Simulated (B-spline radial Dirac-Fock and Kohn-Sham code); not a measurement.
## X-ray scattering factor of W³⁵⁺

System: W³⁵⁺ in the configuration [Kr] 4d3.

Input file task.json (cfg lists n, l and occupation; rrms is the nuclear radius in fm):

```json
{"items": [{
  "Z": 74,
  "q": 35,
  "cfg": [[1, 0, 2], [2, 0, 2], [2, 1, 6], [3, 0, 2], [3, 1, 6], [3, 2, 10], [4, 0, 2], [4, 1, 6], [4, 2, 3]],
  "A": 184,
  "rrms": 5.3658,
  "do": ["scatter"],
  "s": [0.0, 0.06, 0.07, 0.08, 0.1, 0.12, 0.14, 0.17, 0.21, 0.25, 0.3, 0.36, 0.43, 0.52, 0.62, 0.75, 0.9, 1.08, 1.3, 1.56, 1.88, 2.26, 2.72],
  "pz": [0, 0.1, 0.14, 0.21, 0.3, 0.44, 0.63, 0.91, 1.3, 1.9, 2.8, 4.0, 5.8, 8.4, 12.0, 17.0, 25.0, 37.0, 53.0, 76.0, 110.0],
  "hv_scatter": [1000, 2000, 17479.3, 20000, 30000, 100000, 200000, 1000000]
}]}
```

Command: `python xray_run.py task.json out`

The computed values come from a radial atomic solver: relativistic Hartree-Fock (Dirac-Fock) wave functions, averaged over the configuration. f₀ is the Fourier transform of the spherical electron density, S the Waller-Hartree incoherent function, and s = sin θ/λ.

| s (Å⁻¹) | f₀ | S |
| --- | --- | --- |
| 0 | 39.000 | 0.000 |
| 0.06 | 38.921 | 0.072 |
| 0.07 | 38.892 | 0.098 |
| 0.08 | 38.859 | 0.128 |
| 0.1 | 38.780 | 0.200 |
| 0.12 | 38.684 | 0.287 |
| 0.14 | 38.571 | 0.389 |
| 0.17 | 38.370 | 0.569 |
| 0.21 | 38.046 | 0.858 |
| 0.25 | 37.660 | 1.199 |
| 0.3 | 37.097 | 1.689 |
| 0.36 | 36.312 | 2.359 |
| 0.43 | 35.267 | 3.231 |
| 0.52 | 33.759 | 4.447 |
| 0.62 | 31.935 | 5.864 |
| 0.75 | 29.456 | 7.716 |
| 0.9 | 26.631 | 9.771 |
| 1.08 | 23.522 | 12.055 |
| 1.3 | 20.344 | 14.557 |
| 1.56 | 17.467 | 17.111 |
| 1.88 | 14.857 | 19.697 |
| 2.26 | 12.419 | 22.168 |
| 2.72 | 9.925 | 24.633 |

f₀ starts at the number of electrons, 39, and has fallen to half at s ≈ 1.38 Å⁻¹. The sum of ⟨r²⟩ over the electrons is 3.001 bohr².
